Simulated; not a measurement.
Consider the substitution at a C–C bond: `CC(O)C#N` + `O[SiH3]` → `N#CO[SiH3]` + `CCO`.

Program: an electronic-structure code. Geometries: PBE0-D4/def2-TZVP. ΔE: electronic, gas phase. CBS: MP2 limit from def2 TZ/QZ plus the TZ coupled-cluster correction, frozen cores. DFT in def2-TZVPP. B3LYP here is the variant with VWN-RPA as its local correlation; programs differ in this. HSE06 is defined as in plane-wave codes. Each species was taken in one conformer, which may not be the lowest.

(1) Is it downhill or uphill in electronic energy at CCSD(T)/CBS, and by how much? (Estimate.)

(2) What do these levels give: PBE-D4, r2SCAN-D4, B3LYP-D4, HSE06-D4, CAM-B3LYP-D4, BLYP, B3LYP, r2SCAN0, LC-ωPBE, HF/def2-SVP, MP2/def2-SVP, HF/def2-QZVPP? (Best estimate.)

Largest T1 diagnostic among the species: 0.014.

Answers

(1) Computed: Uphill: ΔE = +0.77 eV.

(2) The calculation gave: PBE-D4 0.61, r2SCAN-D4 0.65, B3LYP-D4 0.63, HSE06-D4 0.64, CAM-B3LYP-D4 0.66, BLYP 0.58, B3LYP 0.61, r2SCAN0 0.67, LC-ωPBE 0.67, HF/def2-SVP 0.57, MP2/def2-SVP 0.65, HF/def2-QZVPP 0.66 eV.

At CCSD(T), def2-SVP lies −0.16 eV from the extrapolated value and def2-TZVPP −0.02 eV. In def2-TZVPP, CCSD(T) changes the Hartree–Fock value by +0.09 eV (the triples alone add +0.00 eV) and MP2 changes it by +0.13 eV.

Wall times of runs on species here (6 to 10 atoms): CCSD(T)/def2-SVP single point (4 runs), 0.4 to 6.5 s each; PBE0-D4/def2-TZVP vibrational analysis (4 runs), 22 s to 3 min each. They ran on 2 threads of Arm Neoverse V1 (where recorded). Some hosts were shared with other jobs. The program was a development build.
